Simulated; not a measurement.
Nudged elastic band run: BF₂H₅SSi

Input file:

```yaml
crystal:
  periodic: [false, false, false]
  atoms:
    - { symbol: B, position_ang: [-0.661261, -0.630031, -1.039253] }
    - { symbol: Si, position_ang: [1.234011, -0.660657, -0.317996] }
    - { symbol: F, position_ang: [-1.484152, -1.650389, -0.861196] }
    - { symbol: F, position_ang: [-1.105472, 0.363561, -1.796775] }
    - { symbol: H, position_ang: [-0.291164, 1.366812, 2.128082] }
    - { symbol: S, position_ang: [-1.445896, 1.052422, 1.513903] }
    - { symbol: H, position_ang: [1.778192, 0.722087, -0.190143] }
    - { symbol: H, position_ang: [2.136112, -1.424244, -1.231444] }
    - { symbol: H, position_ang: [1.277967, -1.315057, 1.020715] }
    - { symbol: H, position_ang: [-1.43824, 2.175497, 0.774002] }
basis:
  gaussian: { orbitals: "6-31G*" }
hamiltonian:
  xc: pbe0
  dispersion: d4
neb:
  order_check: false
  images: 9
  f_tol: 0.05
  max_iterations: 60
  final_atoms:
    - { symbol: B, position_ang: [-1.78746638, 0.08346978, -0.57708222] }
    - { symbol: Si, position_ang: [1.86797399, -0.56164975, 0.32524522] }
    - { symbol: F, position_ang: [-2.13132934, -1.18325553, -0.69661428] }
    - { symbol: F, position_ang: [-0.81993898, 0.55514455, -1.34764068] }
    - { symbol: H, position_ang: [0.63281777, -0.40883076, 1.14243247] }
    - { symbol: S, position_ang: [-2.65019129, 1.12076122, 0.62199616] }
    - { symbol: H, position_ang: [2.27943725, 0.76456315, -0.20566295] }
    - { symbol: H, position_ang: [1.60589713, -1.49445977, -0.80183171] }
    - { symbol: H, position_ang: [2.95165469, -1.11109888, 1.18465788] }
    - { symbol: H, position_ang: [-1.94875784, 2.23535698, 0.35439511] }
  initial_path:
    images:
      - { positions_ang: [[-0.661261, -0.630031, -1.039253], [1.234011, -0.660657, -0.317996], [-1.484152, -1.650389, -0.861196], [-1.105472, 0.363561, -1.796775], [-0.291164, 1.366812, 2.128082], [-1.445896, 1.052422, 1.513903], [1.778192, 0.722087, -0.190143], [2.136112, -1.424244, -1.231444], [1.277967, -1.315057, 1.020715], [-1.43824, 2.175497, 0.774002]] }
      - { positions_ang: [[-0.70092492, -0.53197779, -0.92070145], [1.25813138, -0.62774111, -0.25932792], [-1.46640176, -1.58965164, -0.81405256], [-1.05960486, 0.42947099, -1.73645954], [-0.28806277, 1.12920201, 1.82491286], [-1.51838735, 1.01257178, 1.46737426], [1.83526592, 0.72104144, -0.2344664], [2.00894717, -1.44904609, -1.18950842], [1.37560756, -1.24668159, 1.07467509], [-1.44447336, 2.15281301, 0.78744906]] }
      - { positions_ang: [[-0.74058885, -0.43392458, -0.80214989], [1.28225176, -0.59482523, -0.20065983], [-1.44865152, -1.52891428, -0.76690912], [-1.01373773, 0.49538098, -1.67614408], [-0.28496155, 0.89159202, 1.52174371], [-1.5908787, 0.97272155, 1.42084553], [1.89233983, 0.71999588, -0.27878979], [1.88178235, -1.47384818, -1.14757283], [1.47324812, -1.17830618, 1.12863518], [-1.45070672, 2.13012902, 0.80089613]] }
      - { positions_ang: [[-0.78025277, -0.33587137, -0.68359834], [1.30637214, -0.56190934, -0.14199175], [-1.43090128, -1.46817692, -0.71976568], [-0.96787059, 0.56129096, -1.61582861], [-0.28186032, 0.65398203, 1.21857457], [-1.66337005, 0.93287133, 1.37431679], [1.94941375, 0.71895032, -0.32311319], [1.75461752, -1.49865027, -1.10563725], [1.57088868, -1.10993078, 1.18259527], [-1.45694008, 2.10744503, 0.81434319]] }
      - { positions_ang: [[-0.81991669, -0.23781815, -0.56504679], [1.33049252, -0.52899345, -0.08332367], [-1.41315104, -1.40743956, -0.67262225], [-0.92200346, 0.62720095, -1.55551315], [-0.27875909, 0.41637204, 0.91540543], [-1.7358614, 0.8930211, 1.32778806], [2.00648766, 0.71790476, -0.36743658], [1.62745269, -1.52345236, -1.06370167], [1.66852924, -1.04155537, 1.23655535], [-1.46317344, 2.08476104, 0.82779026]] }
      - { positions_ang: [[-0.85958062, -0.13976494, -0.44649523], [1.3546129, -0.49607757, -0.02465558], [-1.3954008, -1.3467022, -0.62547881], [-0.87613632, 0.69311094, -1.49519769], [-0.27565786, 0.17876205, 0.61223628], [-1.80835275, 0.85317088, 1.28125932], [2.06356158, 0.71685921, -0.41175998], [1.50028787, -1.54825445, -1.02176609], [1.7661698, -0.97317996, 1.29051544], [-1.4694068, 2.06207705, 0.84123732]] }
      - { positions_ang: [[-1.04515777, -0.095118, -0.47261263], [1.45728512, -0.509192, 0.04532458], [-1.54258651, -1.31401287, -0.6397059], [-0.86489685, 0.66551766, -1.46568629], [-0.09396274, 0.06124349, 0.71827552], [-1.97672046, 0.90668894, 1.14940669], [2.10673671, 0.72639999, -0.37054057], [1.52140972, -1.53749552, -0.97777921], [2.00326678, -1.00076375, 1.26934393], [-1.56527701, 2.09673304, 0.74386888]] }
      - { positions_ang: [[-1.23073492, -0.05047106, -0.49873003], [1.55995733, -0.52230644, 0.11530474], [-1.68977222, -1.28132353, -0.653933], [-0.85365738, 0.63792438, -1.43617489], [0.08773239, -0.05627507, 0.82431476], [-2.14508816, 0.96020701, 1.01755406], [2.14991185, 0.73594078, -0.32932117], [1.54253157, -1.52673658, -0.93379234], [2.24036376, -1.02834753, 1.24817242], [-1.66114721, 2.13138902, 0.64650044]] }
      - { positions_ang: [[-1.41631207, -0.00582411, -0.52484742], [1.66262955, -0.53542087, 0.1852849], [-1.83695793, -1.2486342, -0.66816009], [-0.84241791, 0.6103311, -1.40666349], [0.26942751, -0.17379364, 0.930354], [-2.31345587, 1.01372508, 0.88570143], [2.19308698, 0.74548157, -0.28810176], [1.56365342, -1.51597764, -0.88980546], [2.47746073, -1.05593131, 1.22700091], [-1.75701742, 2.16604501, 0.549132]] }
      - { positions_ang: [[-1.60188922, 0.03882283, -0.55096482], [1.76530177, -0.54853531, 0.25526506], [-1.98414364, -1.21594486, -0.68238719], [-0.83117844, 0.58273783, -1.37715209], [0.45112264, -0.2913122, 1.03639323], [-2.48182358, 1.06724315, 0.7538488], [2.23626212, 0.75502236, -0.24688236], [1.58477528, -1.5052187, -0.84581859], [2.71455771, -1.08351509, 1.20582939], [-1.85288763, 2.200701, 0.45176355]] }
      - { positions_ang: [[-1.78746638, 0.08346978, -0.57708222], [1.86797399, -0.56164975, 0.32524522], [-2.13132934, -1.18325553, -0.69661428], [-0.81993898, 0.55514455, -1.34764068], [0.63281777, -0.40883076, 1.14243247], [-2.65019129, 1.12076122, 0.62199616], [2.27943725, 0.76456315, -0.20566295], [1.60589713, -1.49445977, -0.80183171], [2.95165469, -1.11109888, 1.18465788], [-1.94875784, 2.23535698, 0.35439511]] }
```

Launched with:

```bash
$ dft run input.yaml --threads 2 --pin off --max-ram 3072MiB --backend cpu --events-out ev --progress --plain --runs-dir out
```

Output, in part (warnings, iteration lines, the closing report on the highest movable image, with atoms numbered from 0):

```
NEB end point (image 0): max|allowed force component| = 7.908e-3 eV/Å (the criterion of neb.relax_end_points is 1.000e-2)
NEB end point (image 10): max|allowed force component| = 2.590e-2 eV/Å (the criterion of neb.relax_end_points is 1.000e-2)
NEB iter   1: max|band force component| = 6.178e0 eV/Å  barrier→ = 1.4260 eV  barrier← = 2.2538 eV  Δτ_max = 0.2000 Å  (271 SCF iters)
NEB iter   2: max|band force component| = 3.052e0 eV/Å  barrier→ = 1.1489 eV  barrier← = 1.9767 eV  Δτ_max = 0.2000 Å  (294 SCF iters)
NEB iter   3: max|band force component| = 4.174e0 eV/Å  barrier→ = 1.2170 eV  barrier← = 2.0448 eV  Δτ_max = 0.1019 Å  (279 SCF iters)
NEB iter   4: max|band force component| = 1.168e0 eV/Å  barrier→ = 1.1364 eV  barrier← = 1.9642 eV  Δτ_max = 0.1924 Å  (258 SCF iters)
NEB iter   5: max|band force component| = 5.613e-1 eV/Å  barrier→ = 0.9906 eV  barrier← = 1.8184 eV  Δτ_max = 0.1060 Å  (253 SCF iters)
NEB iter   6: max|band force component| = 7.580e-1 eV/Å  barrier→ = 0.9400 eV  barrier← = 1.7678 eV  CI = image 4  Δτ_max = 0.1850 Å  (256 SCF iters)
NEB iter   7: max|band force component| = 8.625e-1 eV/Å  barrier→ = 1.2917 eV  barrier← = 2.1195 eV  CI = image 4  Δτ_max = 0.0927 Å  (258 SCF iters)
NEB iter   8: max|band force component| = 9.774e-1 eV/Å  barrier→ = 1.2713 eV  barrier← = 2.0991 eV  CI = image 4  Δτ_max = 0.0469 Å  (253 SCF iters)
NEB iter   9: max|band force component| = 4.586e-1 eV/Å  barrier→ = 1.2449 eV  barrier← = 2.0727 eV  CI = image 4  Δτ_max = 0.0929 Å  (255 SCF iters)
NEB iter  10: max|band force component| = 1.328e0 eV/Å  barrier→ = 1.2375 eV  barrier← = 2.0653 eV  CI = image 4  Δτ_max = 0.0462 Å  (257 SCF iters)
NEB iter  11: max|band force component| = 8.081e-1 eV/Å  barrier→ = 1.2359 eV  barrier← = 2.0638 eV  CI = image 4  Δτ_max = 0.0461 Å  (233 SCF iters)
NEB iter  12: max|band force component| = 1.199e-1 eV/Å  barrier→ = 1.2349 eV  barrier← = 2.0627 eV  CI = image 4  Δτ_max = 0.0526 Å  (251 SCF iters)
NEB iter  13: max|band force component| = 7.974e-2 eV/Å  barrier→ = 1.2334 eV  barrier← = 2.0612 eV  CI = image 4  Δτ_max = 0.0815 Å  (247 SCF iters)
NEB iter  14: max|band force component| = 4.252e-2 eV/Å  barrier→ = 1.2323 eV  barrier← = 2.0601 eV  CI = image 4  Δτ_max = 0.0000 Å  (485 SCF iters)
Total energy: -24891.53460408 eV, -914.7470246119 hartree
Atom 0 at    -0.844361    -0.205356    -0.429926 Å, force     0.001127    -0.013089     0.039042 eV/Å
Atom 1 at     1.288956    -0.475858    -0.058267 Å, force     0.010208    -0.005109    -0.002238 eV/Å
Atom 2 at    -1.406258    -1.427066    -0.385795 Å, force    -0.007781     0.006140    -0.014413 eV/Å
Atom 3 at    -0.941384     0.546344    -1.542968 Å, force    -0.010669    -0.001676    -0.021880 eV/Å
Atom 4 at    -0.270193     0.321556     0.772900 Å, force    -0.017599     0.009008    -0.010374 eV/Å
Atom 5 at    -1.712513     0.896551     1.181936 Å, force     0.021148     0.000335     0.002339 eV/Å
Atom 6 at     2.070695     0.787928    -0.132655 Å, force     0.002830     0.005089     0.007440 eV/Å
Atom 7 at     1.572884    -1.323709    -1.247759 Å, force     0.004196     0.003291    -0.002534 eV/Å
Atom 8 at     1.632924    -1.213205     1.186840 Å, force     0.000603    -0.004870     0.003512 eV/Å
Atom 9 at    -1.390653     2.092815     0.655589 Å, force    -0.004062     0.000882    -0.000895 eV/Å
Dipole moment:     0.299679     0.257010     0.138012 e Å
```

The forces met the threshold. A vibrational analysis at the climbing image gives one clearly imaginary mode, 958i cm⁻¹: a first-order saddle point. The orbitals stay closed-shell, which can raise the energy where a bond breaks towards radicals; this wasn't checked here.

Final band (atoms are numbered from 1 in the order of the input):

```
image  path coordinate (Å)  energy (eV)  B1–Si2 (Å)  H5–S6 (Å)  B1–S6 (Å)
    0                 0.00         0.00        2.03       1.35       3.16
    1                 0.62         0.04        2.04       1.34       3.03
    2                 1.25         0.18        2.04       1.35       3.09
    3                 1.87         0.53        2.04       1.37       2.68
    4                 2.50         1.23        2.18       1.61       2.14
    5                 3.06         0.21        2.52       2.11       1.90
    6                 3.62        -0.44        2.94       2.48       1.83
    7                 4.18        -0.70        3.29       2.75       1.81
    8                 4.74        -0.80        3.56       3.06       1.81
    9                 5.31        -0.82        3.73       3.38       1.81
   10                 5.87        -0.83        3.82       3.66       1.81
```

Run time: 4 min on 2 threads of Intel(R) Xeon(R) Platinum 8488C (Sapphire Rapids) (shared host), peak memory 0.22 GiB.
